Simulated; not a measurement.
`COB[SiH2][SiH3]` + H–F → `FB[SiH2][SiH3]` + CH₃OH  (ligand exchange at a B–O bond)

Gas-phase electronic energies from the program, PBE0-D4/def2-TZVP geometries. CCSD(T)/CBS is the MP2 limit (def2-TZVPP, def2-QZVPP) plus CCSD(T) − MP2 in def2-TZVPP, frozen cores. This one scheme is used for every species. DFT in def2-TZVPP. Each species was taken in one conformer, which may not be the lowest.

| level | ΔE (kJ/mol) |
| --- | --- |
| B2PLYP | 10.5 |
| MP2/def2-TZVPP | 19.7 |
| CCSD/def2-TZVPP | 12.8 |
| CCSD(T)/def2-TZVPP | 16.1 |
| MP2/def2-QZVPP | 20.7 |
| SCS-MP2/def2-QZVPP | 15.4 |
| MP2/CBS(def2) | 21.3 |
| CCSD/CBS(def2) | 14.4 |

(1) What does CCSD(T)/CBS give? (Estimate.)

Largest T1 diagnostic among the species: 0.015.

## Answers

(1) Computed: +17.6 kJ/mol. The listed levels differ from it by -7.1, 2.1, -4.8, -1.5, 3.1, -2.2, 3.7, -3.2 kJ/mol.

The D4 term adds +6.8 kJ/mol with B3LYP and +4.0 kJ/mol with PBE0; it sums over pairs of atoms, weighted by their polarisabilities, and B3LYP, whose exchange is more repulsive, gets the larger term. In def2-TZVPP, CCSD(T) changes the Hartree–Fock value by +20.2 kJ/mol (the triples alone add +3.3 kJ/mol) and MP2 changes it by +23.8 kJ/mol.

B3LYP here is the variant with VWN-RPA as its local correlation; programs differ in this.

CCSD(T)/CBS has its own doubt, a few kJ/mol and more with outer-core shells, so smaller differences from it don't rank the levels.

Wall times of runs on species here (2 to 14 atoms): PBE0-D4/def2-TZVPP single point (4 runs), 0.15 to 5.5 s each; CCSD(T)/def2-TZVPP single point (4 runs), 0.25 s to 16 min each. They ran on 2 to 4 threads of Arm Neoverse V1 or Arm Neoverse V2 (where recorded). Some hosts were shared, so the times are rough. The program was a development build.
